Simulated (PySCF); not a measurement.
31P chemical shifts

PySCF 2.14.0 with density-fitted response routines calculation with shieldings: GIAO PBE0/pcSseg-1 and structure optimised with GFN2-xTB; non-relativistic Hamiltonian, single conformer, averaged over atoms made equivalent by symmetry, fast rotation or ring inversion, isolated molecule.

Shieldings were converted by a linear fit to measured shifts: 31P (scatter 18.1 ppm rms vs H3PO4, solution or neat liquid). A few per cent of atoms miss by over 2 rms, more outside the fitted compound classes.

**Question.** Give the 31P shifts of `C=CP(C)C(F)=C(F)F`, `CC1=C(F)[P@@]1(=O)C1CC1`.

**Answer.** 
```csv
compound,environment,δ (ppm)
C=CP(C)C(F)=C(F)F,phosphorus bonded to 3 C,-37.7
CC1=C(F)[P@@]1(=O)C1CC1,"phosphorus bonded to 3 C, O, in a 3-membered ring",-34.9
```

**Question.** Order these by 31P shift, lowest first.
A. CC1=C(C(F)(F)F)P1C
B. COP(=O)(OC)OC1CC1
C. CO[P@@]1(=O)OCC[C@H](C)O1
D. CC(C)=C=PC(F)(F)F
E. C#C[P@@]1(=O)C[C@H](F)[C@H]1C

**Answer.** A (-136.9 ppm, phosphorus bonded to 3 C, in a 3-membered ring), E (-23.7 ppm, phosphorus bonded to 3 C, O, in a 4-membered ring), C (-3.8 ppm, phosphorus bonded to 4 O, in a 6-membered ring), B (11.5 ppm, phosphorus bonded to 4 O), D (54.7 ppm, phosphorus bonded to 2 C).

Run times: 7 timed runs behind this (PBE0/pcSseg-1 NMR shielding; inputs of 15 to 21 atoms) took 28 to 98 s of wall time each (median 36 s), on one thread of Arm Neoverse V1 or Arm Neoverse V2 (where recorded). Some hosts were shared with other jobs, which can slow a run.
